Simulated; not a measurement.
Reactions of CH7BGe (`C[BH][GeH3]`).

Gas-phase electronic energies from the program, PBE0-D4/def2-TZVP geometries. CBS: MP2 limit from def2 TZ/QZ plus the TZ coupled-cluster correction, frozen cores. This one scheme is used for every species, atoms too. Open shells (•) are unrestricted, without spin–orbit coupling. Spin–orbit coupling would lower the free atoms: a little for Cl. Bonds to Ge, Zn are less sure, by a few kJ/mol each and by 10 to 20 or more in all where they break to atoms, as the def2 sets lack core-valence functions. Scalar relativity is left out up to krypton. Each species was taken in one conformer, which may not be the lowest.

(1) Order these by ΔE at CCSD(T)/CBS, lowest first. (An estimate is asked.)
A. `C[BH][GeH3]` + `F[SiH2][SiH]1C[SiH2]1` → `F[SiH2][GeH3]` + `CB[SiH]1C[SiH2]1`
B. `C[BH][GeH3]` + `[SiH3]`• → `C[B][GeH3]`• + SiH₄
C. `C[BH][GeH3]` + `C[O][Zn][OH]` → `C[BH][Zn][OH]` + `C[O][GeH3]`
D. `C[BH][GeH3]` + `N=[C](F)[AlH2]` → `N=[C](F)[GeH3]` + `C[BH][AlH2]`
E. `C[BH][GeH3]` + Cl• → `C[B][GeH3]`• + HCl
F. `C[BH][GeH3]` + `C1[SiH2][SiH2]1` → `[GeH3][CH]1[SiH2][SiH2]1` + `BC`
G. `C[BH][GeH3]` + `[AlH2][S][AlH2]` → `[AlH2][BH][GeH3]` + `C[S][AlH2]`
H. `C[BH][GeH3]` + `NCF` → `CBNCF` + GeH₄

Largest T1 diagnostic: 0.017, for `C[O][Zn][OH]`.

Answers

(1) H (-1.48 eV), A (-0.45 eV), F (-0.17 eV), E (-0.04 eV), C (+0.10 eV), B (+0.41 eV), D (+0.52 eV), G (+2.21 eV).

Wall times of runs on species here (2 to 14 atoms): PBE0-D4/def2-TZVP relaxation (23 runs), 0.65 to 62 s each; PBE0-D4/def2-TZVP vibrational analysis (19 runs), 1.5 s to 2.4 min each. They ran on 2 to 4 threads of various AMD EPYC, Arm Neoverse and Intel Xeon processors (where recorded). Some hosts were shared, and the program was a development build.
